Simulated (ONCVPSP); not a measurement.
# What the settings do to the ONCV potential of thorium (Th)

Base potential:

ONCVPSP 4.0.1 input, shortened (lines: element, Z, core and valence counts, functional; n l f; lmax; l rc ep ncon nbas qcut; lloc lpopt rc5 dvloc0; l nproj debl; icmod fcfact rcfact), LDA (Perdew-Wang 92), fully relativistic:

```
  Th 90.00   13    4  -001012      upf
    1    0    2.00
    2    0    2.00
    2    1    6.00
    3    0    2.00
    3    1    6.00
    3    2   10.00
    4    0    2.00
    4    1    6.00
    4    2   10.00
    4    3   14.00
    5    0    2.00
    5    1    6.00
    5    2   10.00
    6    0    2.00
    6    1    6.00
    6    2    2.00
    7    0    2.00
    3
    0    2.80    0.00    3    8    4.00
    1    2.20    0.00    4    8    4.20
    2    2.60    0.00    3    7    4.10
    3    2.75    0.07    3    7    3.60
    4    3    2.00    0.00
    0    3    1.70
    1    2    2.00
    2    2    2.40
    3    2    3.50
    3    1.75    1.50
```

Open shells are filled in proportion to 2j + 1.

In the f channel the program set the typed energies aside and used -0.131, 3.369 Ha (j = l + 1/2; the other j can differ).

All-electron outer shells of the reference configuration (LDA (PZ), scalar-relativistic, ld1.x):

```json
{"shell": "6s", "level (eV)": "-46.16", "outermost node (bohr)": "0.81", "outermost maximum (bohr)": "1.40"}
{"shell": "6p", "level (eV)": "-23.48", "outermost node (bohr)": "0.92", "outermost maximum (bohr)": "1.67"}
{"shell": "7s", "level (eV)": "-4.57", "outermost node (bohr)": "1.82", "outermost maximum (bohr)": "3.49"}
{"shell": "6d", "level (eV)": "-3.21", "outermost node (bohr)": "1.13", "outermost maximum (bohr)": "2.43"}
```

Cutoffs, loose and tight: the cutoffs (Ha) at which the residual kinetic energy of the hardest occupied pseudo-wave falls to 1 and 0.1 mHa per electron. They do not see the model core or the augmentation charge, which bear on the density cutoff. Test errors are all-electron minus pseudo excitation energies from the reference, over the configurations 6s2 6p6 6d2 7s1; 6s2 6p6 6d2 7s0; 6s2 6p6 6d1 7s0; 6s2 6p6 6d3 7s1. A dash means not determined; rows that change the core or the reference have their own tests.

For the base: The cutoffs count occupied waves only; projector 2 of the f channel, the hardest unoccupied one, needs 94 Ha at the loose tolerance.

A true bound ghost makes a file unfit for plane-wave use even where its test errors are small: the radial tests pick states by their node count and pass the ghost by.

```tsv
change	outcome	cutoff, loose	cutoff, tight	bound ghosts	GHOST(+) flags above zero	largest test error (meV)
base	generated, projector energies reset by the program	9.4 Ha	37 Ha	f7/2, f5/2	s, f7/2, f5/2	-15
core correction Teter function, fcfact 1.75, rcfact 1	generated, projector energies reset by the program	9.4 Ha	37 Ha	f7/2, f5/2	s, f7/2, f5/2	-13
core correction Teter function, fcfact 1.75, rcfact 1.08	generated, projector energies reset by the program	9.4 Ha	37 Ha	f7/2, f5/2	s, f7/2, f5/2	-13
core correction Teter function, fcfact 1.75, rcfact 1.24	generated, projector energies reset by the program	9.4 Ha	37 Ha	f7/2, f5/2	s, f7/2, f5/2	-14
core correction Teter function, fcfact 1.75, rcfact 1.36	generated, projector energies reset by the program	9.4 Ha	37 Ha	f7/2, f5/2	s, f7/2, f5/2	-14
core correction Teter function, fcfact 1.75, rcfact 1.46	generated, projector energies reset by the program	9.4 Ha	37 Ha	f7/2, f5/2	s, f7/2, f5/2	-15
core correction Teter function, fcfact 1.75, rcfact 1.62	generated, projector energies reset by the program	9.4 Ha	37 Ha	f7/2, f5/2	s, f7/2, f5/2	-16
core correction Teter function, fcfact 1.75, rcfact 1.72	generated, projector energies reset by the program	9.4 Ha	37 Ha	f7/2, f5/2	s, f7/2, f5/2	-26
core correction Teter function, fcfact 1.75, rcfact 1.92	generated, projector energies reset by the program	9.4 Ha	37 Ha	f7/2, f5/2	s, f7/2, f5/2	-81
core correction Teter function, fcfact 1.75, rcfact 2.06	generated, projector energies reset by the program	9.4 Ha	37 Ha	f7/2, f5/2	s, f7/2, f5/2	-155
```

Reading the sweep of the rcfact (base included, trends over the rows without a ghost): Bound ghosts are found at 1, 1.08, 1.24, 1.36, 1.46, 1.5, 1.62, 1.72, 1.92, 2.06. Every judged row has one, so this setting neither creates nor removes them.

Run times: 8 timed runs behind this took 10 to 11 s of wall time each (median 10 s), on one thread (processor not recorded).
